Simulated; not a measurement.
One geometry of trans-Zr(THF)2Cl4 (C₈H₁₆Cl₄O₂Zr), several levels of theory.

```yaml
crystal:
  periodic: [false, false, false]
  atoms:
    - {symbol: C, position_ang: [1.036065, -0.204657, 2.885737]}
    - {symbol: C, position_ang: [0.589569, -0.535183, 4.304966]}
    - {symbol: C, position_ang: [-0.317625, -1.756514, 4.097987]}
    - {symbol: C, position_ang: [-1.069593, -1.394717, 2.824041]}
    - {symbol: C, position_ang: [0.189392, -0.330710, -3.334776]}
    - {symbol: C, position_ang: [0.965914, 0.779531, -4.051870]}
    - {symbol: C, position_ang: [0.214090, 2.089253, -3.679621]}
    - {symbol: C, position_ang: [-0.946970, 1.629309, -2.792941]}
    - {symbol: Cl, position_ang: [2.015592, -0.789961, -0.412812]}
    - {symbol: Cl, position_ang: [-2.621142, 0.515868, 0.317429]}
    - {symbol: Cl, position_ang: [0.409220, 2.157101, 0.328943]}
    - {symbol: Cl, position_ang: [-1.014896, -2.422234, -0.570969]}
    - {symbol: O, position_ang: [-0.098083, -0.617366, 2.046019]}
    - {symbol: O, position_ang: [-0.489277, 0.359351, -2.246882]}
    - {symbol: Zr, position_ang: [-0.321424, -0.142415, -0.092667]}
    - {symbol: H, position_ang: [1.212363, 0.869753, 2.684104]}
    - {symbol: H, position_ang: [1.917751, -0.788622, 2.548545]}
    - {symbol: H, position_ang: [1.450704, -0.738615, 4.970530]}
    - {symbol: H, position_ang: [0.013258, 0.308745, 4.737857]}
    - {symbol: H, position_ang: [0.290246, -2.671158, 3.939220]}
    - {symbol: H, position_ang: [-1.004297, -1.942406, 4.946525]}
    - {symbol: H, position_ang: [-1.372817, -2.253712, 2.195340]}
    - {symbol: H, position_ang: [-1.949511, -0.741409, 3.000964]}
    - {symbol: H, position_ang: [-0.594507, -0.795357, -3.970311]}
    - {symbol: H, position_ang: [0.816459, -1.118229, -2.879664]}
    - {symbol: H, position_ang: [2.007477, 0.812067, -3.679356]}
    - {symbol: H, position_ang: [1.000060, 0.598900, -5.143527]}
    - {symbol: H, position_ang: [0.876031, 2.765217, -3.105710]}
    - {symbol: H, position_ang: [-0.154123, 2.641551, -4.565307]}
    - {symbol: H, position_ang: [-1.171784, 2.291168, -1.937820]}
    - {symbol: H, position_ang: [-1.878134, 1.425441, -3.363981]}
basis:
  gaussian: {orbitals: def2-TZVP, initial_orbitals: start.molden}
correlation: {method: mp2}
scf: {omitted_lower_state_checks: [starts]}
output: {orbitals: {seedname: orbitals}}
```

The file start.molden holds the orbitals of an earlier run on this structure, at another level or in another basis.

```sh
$ dft run in.yaml --threads 2 --pin off --events-out ev --progress --plain --max-ram 22528MiB --backend cuda --devices 0, --max-vram 18GiB
```

Output, abridged:

```
Functional definition: HF
4016 factors; integrals over basis functions are off by at most 1.1e-3 eV
mean field evaluation 1: about -63863.7991 eV, gradient 5.9e1 eV
mean field evaluation 2: about -63866.5087 eV, gradient 3.4e0 eV
mean field evaluation 4: about -63867.4586 eV, gradient 2.4e0 eV
mean field evaluation 8: about -63867.4714 eV, gradient 6.6e-4 eV
mean field -63867.47140373 eV, -2347.0862831599 hartree, gradient 1.2e-6 eV, S^2 0.000000; 0 other end points of the search recorded, 0 dependent functions left out
30 core orbitals not correlated: weight in the atoms' cores, before any rotation towards them, 1.000 or more for the frozen orbitals, at most 0.000 for the correlated occupied ones
reference -63867.47140373 eV, -2347.0862831599 hartree; 50, 50 occupied and 514, 514 virtual orbitals, 4016 factors
second order -78.11281517 eV of doubles, -0.00000000 eV of singles
Total energy: -63945.58421890 eV, -2349.9568761707 hartree
Checks for a lower state left out: starts
```

Run time 9.5 s (2 threads of AMD EPYC 7R13 on a shared host and a share (18 GiB) of an NVIDIA H100 80GB HBM3), peak host memory 1.2 GiB.

The first input with `gaussian: {orbitals: def2-SVP, initial_orbitals: start.molden}`, `correlation: {method: ccsd_t}` (abridged; 46 s):

```
Functional definition: HF
mean field -63836.78678496 eV, -2345.9586442191 hartree, gradient 5.9e-6 eV, S^2 0.000000
30 core orbitals not correlated: weight in the atoms' cores, before any rotation towards them, 1.000 or more for the frozen orbitals, at most 0.000 for the correlated occupied ones
second order -61.97270281 eV of doubles, -0.00000000 eV of singles
cycle   1  -63.88467578 eV  change    -1.9e0 eV  update   2.0e-1
cycle   2  -65.29525787 eV  change    -1.4e0 eV  update   6.8e-2
cycle   3  -65.78762159 eV  change   -4.9e-1 eV  update   4.0e-2
cycle   4  -65.79986126 eV  change   -1.2e-2 eV  update   1.1e-2
cycle   5  -65.78972573 eV  change    1.0e-2 eV  update   5.1e-3
cycle   6  -65.79094746 eV  change   -1.2e-3 eV  update   1.6e-3
cycle   7  -65.79009316 eV  change    8.5e-4 eV  update   5.9e-4
cycle   8  -65.78975492 eV  change    3.4e-4 eV  update   1.6e-4
cycle   9  -65.78983512 eV  change   -8.0e-5 eV  update   7.1e-5
perturbative correction -2.06007889 eV, -0.0757065030 hartree
Total energy: -63904.63669897 eV, -2348.4520825688 hartree
Checks for a lower state left out: starts
```

First input, but with `gaussian: {orbitals: def2-SVP, initial_orbitals: start.molden}`, `hamiltonian: {xc: pbe0, dispersion: d4}` and without the key `correlation` (abridged; 5.5 s):

```
Functional definition: PBE0
mean field -63975.85812681 eV, -2351.0694217662 hartree, gradient 6.3e-5 eV, S^2 0.000000
Total energy: -63976.92036037 eV, -2351.1084581295 hartree
Checks for a lower state left out: starts
```

As the first input, with `gaussian: {orbitals: def2-TZVP, fitting: {mean_field: def2-universal-jkfit}, initial_orbitals: start.molden}`, `hamiltonian: {xc: r2scan, dispersion: d4}` and without the key `correlation` (abridged; 8.5 s):

```
Functional definition: r2SCAN
mean field -64028.55549928 eV, -2353.0060144848 hartree, gradient 1.5e-5 eV, S^2 0.000000
Total energy: -64028.90435039 eV, -2353.0188345265 hartree
Checks for a lower state left out: starts
```

The first input with `gaussian: {orbitals: def2-TZVP, fitting: {mean_field: def2-universal-jkfit}, initial_orbitals: start.molden}`, `hamiltonian: {xc: {name: B3LYP}, dispersion: d4}` and without the key `correlation` (abridged; 7.5 s):

```
Functional definition: B3LYP
mean field -64040.18017365 eV, -2353.4332133884 hartree, gradient 1.6e-5 eV, S^2 0.000000
Total energy: -64042.09798827 eV, -2353.5036917757 hartree
Checks for a lower state left out: starts
```

Geometry: PBE-D4/def2-SVP.

In the def2 sets Zr takes a core potential; there is no spin–orbit coupling. B3LYP takes the VWN-RPA correlation. Correlated methods freeze 30 core orbitals; core or outer-core shells of Zr are correlated, in sets that lack core-valence functions. Single mean-field runs in def2-TZVP are fitted with def2-universal-jkfit. Another isomer (singlet) lies 0.11 eV lower at PBE0-D4/def2-TZVP; other spin states weren't run for this one.
